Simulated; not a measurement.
Species: F IV. Configuration: [He] 2s1 2p3 (not the ground configuration).

All-electron calculation, non-relativistic Kohn-Sham, PBE, spin-polarised, spherical densities, point nucleus; open shells are filled with parallel spins first. Program: a radial shooting solver on a logarithmic mesh with Libxc functionals.

Energy parts (eV):
| part | energy |
|---|---|
| total | -2587.154 |
| kinetic | 2584.165 |
| electron-nucleus | -5792.399 |
| Hartree | 861.468 |
| exchange-correlation | -240.387 |

Orbitals (lengths in bohr, moments of r in powers of bohr; r(90%) holds 90 % of the orbital's charge):
| orbital | occ. | eigenvalue (eV) | <r^4> | r(90%) |
|---|---|---|---|---|
| 1s up | 1 | -739.1307 | 0.004626 | 0.316 |
| 1s down | 1 | -734.4860 | 0.004508 | 0.315 |
| 2s up | 1 | -94.0725 | 1.421 | 1.35 |
| 2p up | 3 | -75.6880 | 1.420 | 1.35 |
| 3s up | 0 | -27.1561 | 68.80 | 3.57 |

The highest occupied level is 2p up at -75.688 eV. Summed over all electrons, <r^2> = 3.474 bohr^2, which gives a Langevin (diamagnetic) susceptibility term of -2.75 x 10^-6 cm^3/mol. The spin density at the nucleus is 14.71 e/bohr^3 (1s -1.07, 2s 15.77), a Fermi contact field of 771 T. Spin moment in Bohr magnetons: 4. The density falls to 0.001 e/bohr^3 at r = 2.25 bohr.

Run time: the run behind this took 0.06 s (wall time) on one thread (processor not recorded).
